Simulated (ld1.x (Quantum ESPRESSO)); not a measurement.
# PBEsol TM semilocal dataset for Gd (Z = 64), scalar-relativistic all-electron reference.

The input file (ld1.x (Quantum ESPRESSO) 7.5):

```
&input
   title='Gd', zed=64., rel=1, dft='PBESOL', iswitch=3,
   config='[Xe] 4f7 5d1 6s1.75 6p0.25',
   nld=4, rlderiv=3.25, eminld=-6.0, emaxld=5.0, deld=0.02
 /
 &inputp
   pseudotype=1, tm=.true., lloc=0,
   nlcc=.true., new_core_ps=.true., rcore=0.40,
   file_pseudopw='Gd.pp', file_wfcaegen='ae.wfc', file_wfcncgen='nc.wfc'
 /
4
5P  2  1   6.00   0.00  1.55  1.55  0.0
5D  3  2   1.00   0.00  3.00  3.00  0.0
4F  4  3   7.00   0.00  0.70  0.70  0.0
5S  1  0   2.00   0.00  1.30  1.30  0.0
 &test
   configts(1)='4f7 5s2 5p6 5d1 6s1.75 6p0.25'
 /
```

Command:

```bash
ld1.x < Gd.in > Gd.out
```

The program printed (shortened: banner, matrices, multipoles, cross overlaps and the repeated all-electron block are left out):

```
Program LD1 v.7.5
     --------------------------- All-electron run ----------------------------

     Gd
     scalar relativistic calculation

     atomic number is 64.00
     dft =PBESOL   lsd =0 sic =0 latt =0  beta=0.20 tr2=1.0E-14
     Exchange-correlation= PBESOL
                           (   1   4  10   8   0   0   0)
     mesh =1263 r(mesh) = 101.10069 a.u. xmin = -7.00 dx = 0.01250
     1 Ry =  13.60569312 eV, c = 137.03599908

     n l     nl                  e(Ry)          e(Ha)          e(eV)
     1 0     1S 1( 2.00)     -3681.1331     -1840.5665    -50084.3670
     2 0     2S 1( 2.00)      -607.8485      -303.9242     -8270.2001
     2 1     2P 1( 6.00)      -540.9695      -270.4847     -7360.2644
     3 0     3S 1( 2.00)      -134.7584       -67.3792     -1833.4810
     3 1     3P 1( 6.00)      -114.0437       -57.0219     -1551.6437
     4 0     4S 1( 2.00)       -27.1453       -13.5726      -369.3301
     4 1     4P 1( 6.00)       -20.3163       -10.1582      -276.4180
     3 2     3D 1(10.00)       -86.6917       -43.3459     -1179.5013
     5 0     5S 1( 2.00)        -3.6826        -1.8413       -50.1045
     5 1     5P 1( 6.00)        -2.0294        -1.0147       -27.6108
     4 2     4D 1(10.00)       -10.8727        -5.4364      -147.9312
     4 3     4F 1( 7.00)        -0.6665        -0.3332        -9.0681
     5 2     5D 1( 1.00)        -0.2073        -0.1037        -2.8205
     6 0     6S 1( 1.75)        -0.3193        -0.1597        -4.3448
     6 1     6P 1( 0.25)        -0.1086        -0.0543        -1.4782

     final scf error:  4.2E-15 reached in  34 iterations

     Etot =  -22534.502933 Ry,  -11267.251466 Ha, -306597.531583 eV

     Ekin =   24197.799035 Ry,   12098.899517 Ha,  329227.827920 eV
     Encl =  -54977.828668 Ry,  -27488.914334 Ha, -748011.465427 eV
     Eh   =    8734.812742 Ry,    4367.406371 Ha,  118843.181658 eV
     Exc  =    -489.286042 Ry,    -244.643021 Ha,   -6657.075734 eV

     normalization and overlap integrals

     s(1S/1S) =  1.000000  <r> =   0.0219  <r2> =    0.0007  r(max) =   0.0140
     s(2S/2S) =  1.000000  <r> =   0.0933  <r2> =    0.0103  r(max) =   0.0794
     s(2P/2P) =  1.000000  <r> =   0.0824  <r2> =    0.0083  r(max) =   0.0642
     s(3S/3S) =  1.000000  <r> =   0.2445  <r2> =    0.0683  r(max) =   0.2239
     s(3P/3P) =  1.000000  <r> =   0.2431  <r2> =    0.0685  r(max) =   0.2212
     s(4S/4S) =  1.000000  <r> =   0.5529  <r2> =    0.3451  r(max) =   0.5174
     s(4P/4P) =  1.000000  <r> =   0.5853  <r2> =    0.3896  r(max) =   0.5372
     s(3D/3D) =  1.000000  <r> =   0.2212  <r2> =    0.0575  r(max) =   0.1811
     s(5S/5S) =  1.000000  <r> =   1.3319  <r2> =    1.9958  r(max) =   1.1956
     s(5P/5P) =  1.000000  <r> =   1.5603  <r2> =    2.7675  r(max) =   1.3547
     s(4D/4D) =  1.000000  <r> =   0.6361  <r2> =    0.4694  r(max) =   0.5577
     s(4F/4F) =  1.000000  <r> =   0.8657  <r2> =    0.9884  r(max) =   0.5647
     s(5D/5D) =  1.000000  <r> =   2.8068  <r2> =    9.7320  r(max) =   1.9467
     s(6S/6S) =  1.000000  <r> =   3.9539  <r2> =   17.7513  r(max) =   3.3741
     s(6P/6P) =  1.000000  <r> =   5.5315  <r2> =   35.3373  r(max) =   4.5545

     ------------------------ End of All-electron run ------------------------

     --------------------- Generating NC pseudopotential ---------------------

      Generating local pot.: lloc=0, matching radius rcloc =   1.3000

      Computing core charge for nlcc:

       r > 0.40 : true rho core
      Core charge pseudized with two Bessel functions
      Integrated core pseudo-charge :  28.62

      Wfc   5P  rcut= 1.554  Using Troullier-Martins method

      Wfc   5D  rcut= 2.978  Using Troullier-Martins method

      Wfc   4F  rcut= 0.698  Using Troullier-Martins method

     ------------------- End of pseudopotential generation -------------------

     Computing logarithmic derivative in   3.27032
     Computing logarithmic derivative in   3.27032
     Computing the partial wave expansion
       no projector for channel:   0
     R is outside the sphere for l=    1 j= 0.00
     R is outside the sphere for l=    2 j= 0.00
     R is outside the sphere for l=    3 j= 0.00

     ---------------------- Testing the pseudopotential ----------------------

     Gd
     scalar relativistic calculation

     atomic number is 64.00   valence charge is 18.00
     dft =PBESOL   lsd =0 sic =0 latt =0  beta=0.20 tr2=1.0E-14
     mesh =1263 r(mesh) = 101.10069 xmin = -7.00 dx = 0.01250

     n l     nl             e AE (Ry)        e PS (Ry)    De AE-PS (Ry)
     4 3     4F   1( 7.00)       -0.66649       -0.66553       -0.00096
     1 0     5S   1( 2.00)       -3.68261       -3.68266        0.00005
     2 1     5P   1( 6.00)       -2.02935       -2.02937        0.00002
     3 2     5D   1( 1.00)       -0.20730       -0.20730        0.00000
     2 0     6S   1( 1.75)       -0.31934       -0.32256        0.00322
     3 1     6P   1( 0.25)       -0.10865       -0.10929        0.00064

     eps = 6.3E-15  iter = 16

     Etot =  -22534.502933 Ry,  -11267.251466 Ha, -306597.531583 eV
     Etotps =  -326.704125 Ry,    -163.352062 Ha,   -4445.036062 eV

     Ekin =     285.741896 Ry,     142.870948 Ha,    3887.716548 eV
     Encl =    -404.464435 Ry,    -202.232217 Ha,   -5503.018977 eV
     Ehrt =     200.732884 Ry,     100.366442 Ha,    2731.110017 eV
     Ecxc =    -140.582695 Ry,     -70.291347 Ha,   -1912.725004 eV
     (Ecc =    -104.946973 Ry,     -52.473487 Ha,   -1427.876314 eV)
     Epseu=    -268.131775 Ry,    -134.065887 Ha,   -3648.118647 eV

     ---------------------- End of pseudopotential test ----------------------
```

ld1.x takes every shell without a wave as core, so the model core holds the 6p, 6s electrons as well and exchange and correlation see them twice. This cancels in the reference configuration, but the file is broken for other ones, and its errors say nothing about a proper core correction.

Generation and configuration tests took about 2.9 s on one core of a shared server CPU.

Transferability test of the new file with ld1.x, input:

```
&input
   title='Gd', zed=64., rel=1, dft='PBESOL', iswitch=2,
   config='[Xe] 4f7 5d1 6s1.75 6p0.25'
 /
 &test
   file_pseudo='Gd.pp', nconf=8,
   configts(1)='4f7 5s2 5p6 5d1 6s1.75 6p0.25',
   configts(2)='4f7 5s2 5p6 5d1 6s2 6p0',
   configts(3)='4f7 5s2 5p6 5d1 6s1 6p0',
   configts(4)='4f7 5s2 5p6 5d1 6s0 6p0',
   configts(5)='4f8 5s2 5p6 5d0 6s2 6p0',
   configts(6)='4f6 5s2 5p6 5d0 6s0 6p0',
   configts(7)='4f7 5s2 5p5 5d1 6s2 6p0',
   configts(8)='4f7 5s2 5p6 5d1 6s0 6p1'
 /
```

```bash
ld1.x < Gd.test.in > Gd.test.out
```

Pseudopotential blocks of its output, shortened (energy terms left out; the distinct warnings before each block abridged to one line each):

```
     ---------------------- Testing the pseudopotential ----------------------

     n l     nl             e AE (Ry)        e PS (Ry)    De AE-PS (Ry)
     4 3     4F   1( 7.00)       -0.66649       -0.66553       -0.00096
     1 0     5S   1( 2.00)       -3.68261       -3.68266        0.00005
     2 1     5P   1( 6.00)       -2.02935       -2.02937        0.00002
     3 2     5D   1( 1.00)       -0.20730       -0.20730        0.00000
     2 0     6S   1( 1.75)       -0.31934       -0.32256        0.00322
     3 1     6P   1( 0.25)       -0.10865       -0.10929        0.00064

     eps = 6.9E-15  iter = 18

     Etot =  -22534.502933 Ry,  -11267.251466 Ha, -306597.531583 eV
     Etotps =  -326.704124 Ry,    -163.352062 Ha,   -4445.036055 eV

     ---------------------- End of pseudopotential test ----------------------

          ---------------------- Testing the pseudopotential ----------------------

     n l     nl             e AE (Ry)        e PS (Ry)    De AE-PS (Ry)
     4 3     4F   1( 7.00)       -0.64181       -0.64166       -0.00015
     1 0     5S   1( 2.00)       -3.65769       -3.65880        0.00110
     2 1     5P   1( 6.00)       -2.00468       -2.00574        0.00107
     3 2     5D   1( 1.00)       -0.18776       -0.18822        0.00047
     2 0     6S   1( 2.00)       -0.30490       -0.30825        0.00335
     3 1     6P   1( 0.00)       -0.09660       -0.09871        0.00210

     eps = 8.6E-15  iter = 16

     Etot =  -22534.555288 Ry,  -11267.277644 Ha, -306598.243909 eV
     Etotps =  -326.756980 Ry,    -163.378490 Ha,   -4445.755195 eV
     dEtot_ae =      -0.052355 Ry
     dEtot_ps =      -0.052856 Ry,   Delta E=       0.000501 Ry

     ---------------------- End of pseudopotential test ----------------------

          ---------------------- Testing the pseudopotential ----------------------

     n l     nl             e AE (Ry)        e PS (Ry)    De AE-PS (Ry)
     4 3     4F   1( 7.00)       -1.10870       -1.12139        0.01268  !
     1 0     5S   1( 2.00)       -4.12513       -4.13782        0.01269  !
     2 1     5P   1( 6.00)       -2.47143       -2.48338        0.01195  !
     3 2     5D   1( 1.00)       -0.61987       -0.63461        0.01474  !
     2 0     6S   1( 1.00)       -0.68328       -0.71052        0.02724  !
     3 1     6P   1( 0.00)       -0.41955       -0.15786       -0.26169  !

     eps = 3.6E-15  iter = 18

     Etot =  -22534.064789 Ry,  -11267.032394 Ha, -306591.570326 eV
     Etotps =  -326.252166 Ry,    -163.126083 Ha,   -4438.886851 eV
     dEtot_ae =       0.438144 Ry
     dEtot_ps =       0.451958 Ry,   Delta E=      -0.013814 Ry

     ---------------------- End of pseudopotential test ----------------------

          ---------------------- Testing the pseudopotential ----------------------

     n l     nl             e AE (Ry)        e PS (Ry)    De AE-PS (Ry)
     4 3     4F   1( 7.00)       -1.65336       -1.67701        0.02365  !
     1 0     5S   1( 2.00)       -4.67046       -4.69220        0.02173  !
     2 1     5P   1( 6.00)       -3.01324       -3.03404        0.02080  !
     3 2     5D   1( 1.00)       -1.11266       -1.14368        0.03102  !
     2 0     6S   1( 0.00)       -1.09309       -1.15635        0.06326  !
     3 1     6P   1( 0.00)       -0.77495       -0.23249       -0.54247  !

     eps = 4.3E-15  iter = 18

     Etot =  -22533.179447 Ry,  -11266.589724 Ha, -306579.524643 eV
     Etotps =  -325.321479 Ry,    -162.660739 Ha,   -4426.224203 eV
     dEtot_ae =       1.323486 Ry
     dEtot_ps =       1.382646 Ry,   Delta E=      -0.059160 Ry

     ---------------------- End of pseudopotential test ----------------------

          Warning: n=3, l=1 expected 1 nodes, found 0
     ---------------------- Testing the pseudopotential ----------------------

     n l     nl             e AE (Ry)        e PS (Ry)    De AE-PS (Ry)
     4 3     4F   1( 8.00)       -0.21620       -0.19982       -0.01638  !
     1 0     5S   1( 2.00)       -3.38848       -3.40083        0.01235  !
     2 1     5P   1( 6.00)       -1.78797       -1.79972        0.01175  !
     3 2     5D   1( 0.00)       -0.10638       -0.11336        0.00697  !
     2 0     6S   1( 2.00)       -0.27058       -0.27651        0.00593  !
     3 1     6P   1( 0.00)       -0.08575       -0.08575        0.00000

     eps = 8.5E-15  iter = 19

     Etot =  -22534.834134 Ry,  -11267.417067 Ha, -306602.037802 eV
     Etotps =  -327.017787 Ry,    -163.508893 Ha,   -4449.303653 eV
     dEtot_ae =      -0.331201 Ry
     dEtot_ps =      -0.313663 Ry,   Delta E=      -0.017538 Ry

     ---------------------- End of pseudopotential test ----------------------

          ---------------------- Testing the pseudopotential ----------------------

     n l     nl             e AE (Ry)        e PS (Ry)    De AE-PS (Ry)
     4 3     4F   1( 6.00)       -3.94315       -3.99098        0.04783  !
     1 0     5S   1( 2.00)       -6.70280       -6.70755        0.00475
     2 1     5P   1( 6.00)       -4.93953       -4.94376        0.00423
     3 2     5D   1( 0.00)       -2.74289       -2.75297        0.01008  !
     2 0     6S   1( 0.00)       -2.33563       -2.41651        0.08088  !
     3 1     6P   1( 0.00)       -1.85877       -1.96202        0.10325  !

     eps = 8.6E-15  iter = 18

     Etot =  -22528.524645 Ry,  -11264.262322 Ha, -306516.192830 eV
     Etotps =  -320.613818 Ry,    -160.306909 Ha,   -4362.173215 eV
     dEtot_ae =       5.978288 Ry
     dEtot_ps =       6.090306 Ry,   Delta E=      -0.112018 Ry

     ---------------------- End of pseudopotential test ----------------------

          ---------------------- Testing the pseudopotential ----------------------

     n l     nl             e AE (Ry)        e PS (Ry)    De AE-PS (Ry)
     4 3     4F   1( 7.00)       -1.47820       -1.47431       -0.00389
     1 0     5S   1( 2.00)       -4.46358       -4.47084        0.00726  !
     2 1     5P   1( 5.00)       -2.77494       -2.78213        0.00718  !
     3 2     5D   1( 1.00)       -0.81404       -0.81867        0.00463
     2 0     6S   1( 2.00)       -0.78783       -0.79977        0.01194  !
     3 1     6P   1( 0.00)       -0.48593       -0.50002        0.01409  !

     eps = 5.2E-15  iter = 21

     Etot =  -22532.179338 Ry,  -11266.089669 Ha, -306565.917472 eV
     Etotps =  -324.374263 Ry,    -162.187131 Ha,   -4413.336675 eV
     dEtot_ae =       2.323594 Ry
     dEtot_ps =       2.329861 Ry,   Delta E=      -0.006267 Ry

     ---------------------- End of pseudopotential test ----------------------

          BEWARE! Errors in PS-KS equations
     ---------------------- Testing the pseudopotential ----------------------

     n l     nl             e AE (Ry)        e PS (Ry)    De AE-PS (Ry)
     4 3     4F   1( 7.00)       -1.20104       -1.67701        0.47597  !
     1 0     5S   1( 2.00)       -4.21864       -4.69220        0.47356  !
     2 1     5P   1( 6.00)       -2.56289       -3.03404        0.47115  !
     3 2     5D   1( 1.00)       -0.69063       -1.14368        0.45306  !
     2 0     6S   1( 0.00)       -0.73326       -0.51202       -0.22124  !
     3 1     6P   1( 1.00)       -0.46839       -0.02375       -0.44464  !

     eps = 1.4E-15  iter = 34

     Etot =  -22533.800464 Ry,  -11266.900232 Ha, -306587.974014 eV
     Etotps =  -325.345233 Ry,    -162.672616 Ha,   -4426.547398 eV
     dEtot_ae =       0.702468 Ry
     dEtot_ps =       1.358891 Ry,   Delta E=      -0.656423 Ry

     ---------------------- End of pseudopotential test ----------------------
```
